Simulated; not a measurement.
Consider the redistribution: `[CH3][Ge][O][SiH3]` + `[SiH3]O[Si]Br` → `[CH3][Ge][Br]` + `[SiH3]O[Si]O[SiH3]`.

Isolated molecules relaxed with PBE0-D4/def2-TZVP; ΔE leaves out vibrations. CBS: MP2 limit from def2 TZ/QZ plus the TZ coupled-cluster correction, frozen cores. Functionals use def2-TZVPP. B3LYP here is the variant with VWN-RPA as its local correlation; programs differ in this. For Br, Ge outer-core shells are correlated without core-valence functions, which leaves a few kJ/mol of doubt a bond. Scalar relativity is left out up to krypton. One conformer a species, not always the lowest.

```json
{"level": "LDA (SPW92)", "ΔE (kcal/mol)": "-12.1", "difference from CCSD(T)/CBS": "0.6"}
{"level": "BHLYP-D4", "ΔE (kcal/mol)": "-14.7", "difference from CCSD(T)/CBS": "-2.0"}
{"level": "r2SCAN", "ΔE (kcal/mol)": "-13.1", "difference from CCSD(T)/CBS": "-0.4"}
{"level": "B3LYP", "ΔE (kcal/mol)": "-14.3", "difference from CCSD(T)/CBS": "-1.6"}
{"level": "BHLYP", "ΔE (kcal/mol)": "-15.6", "difference from CCSD(T)/CBS": "-2.9"}
{"level": "CAM-B3LYP", "ΔE (kcal/mol)": "-14.3", "difference from CCSD(T)/CBS": "-1.6"}
{"level": "LC-ωPBE", "ΔE (kcal/mol)": "-13.3", "difference from CCSD(T)/CBS": "-0.6"}
{"level": "RPA@PBE/def2-TZVPP", "ΔE (kcal/mol)": "-12.2", "difference from CCSD(T)/CBS": "0.5"}
{"level": "MP2/def2-SVP", "ΔE (kcal/mol)": "-10.4", "difference from CCSD(T)/CBS": "2.3"}
{"level": "HF/def2-TZVPP", "ΔE (kcal/mol)": "-16.9", "difference from CCSD(T)/CBS": "-4.2"}
{"level": "MP2/def2-TZVPP", "ΔE (kcal/mol)": "-12.3", "difference from CCSD(T)/CBS": "0.4"}
{"level": "SCS-MP2/def2-TZVPP", "ΔE (kcal/mol)": "-12.8", "difference from CCSD(T)/CBS": "-0.1"}
{"level": "HF/def2-QZVPP", "ΔE (kcal/mol)": "-17.2", "difference from CCSD(T)/CBS": "-4.5"}
{"level": "SCS-MP2/def2-QZVPP", "ΔE (kcal/mol)": "-12.9", "difference from CCSD(T)/CBS": "-0.2"}
{"level": "HF/CBS(def2)", "ΔE (kcal/mol)": "-17.3", "difference from CCSD(T)/CBS": "-4.6"}
{"level": "CCSD/CBS(def2)", "ΔE (kcal/mol)": "-13.5", "difference from CCSD(T)/CBS": "-0.8"}
{"level": "CCSD(T)/CBS", "ΔE (kcal/mol)": "-12.7", "difference from CCSD(T)/CBS": "0"}
```

Largest T1 diagnostic among the species: 0.014.

From r2SCAN to r2SCAN0 (25 % exact exchange), in def2-TZVPP and without D4, ΔE moves by −1.0 kcal/mol. At CCSD(T), def2-SVP lies +2.3 kcal/mol from the extrapolated value and def2-TZVPP −0.0 kcal/mol.

CCSD(T)/CBS has its own doubt, a few kJ/mol and more with outer-core shells, so smaller differences from it don't rank the levels.

Wall times of runs on species here (6 to 11 atoms): PBE0-D4/def2-TZVPP single point (4 runs), 2.5 to 6.5 s each on 2 to 4 threads; BHLYP-D4/def2-TZVPP single point (4 runs), 2.8 to 7 s each on 2 to 4 threads; CCSD(T)/def2-SVP single point (4 runs), 3.8 to 15 s each on 2 to 4 threads; MP2/def2-QZVPP single point (4 runs), 11 to 24 s each on 2 to 4 threads, plus one NVIDIA H100 GPU for one of the runs; CCSD(T)/def2-TZVPP single point (4 runs), 5.5 s to 1.7 min each on 2 to 4 threads, plus one NVIDIA H100 GPU for 2 of the runs; PBE0-D4/def2-TZVP vibrational analysis (4 runs), 2.2 to 7.9 min each on 2 to 4 threads. They ran on AMD EPYC 7R13 or Intel Xeon Platinum 8488C (where recorded). Some hosts and some GPUs were shared with other jobs. The program was a development build.
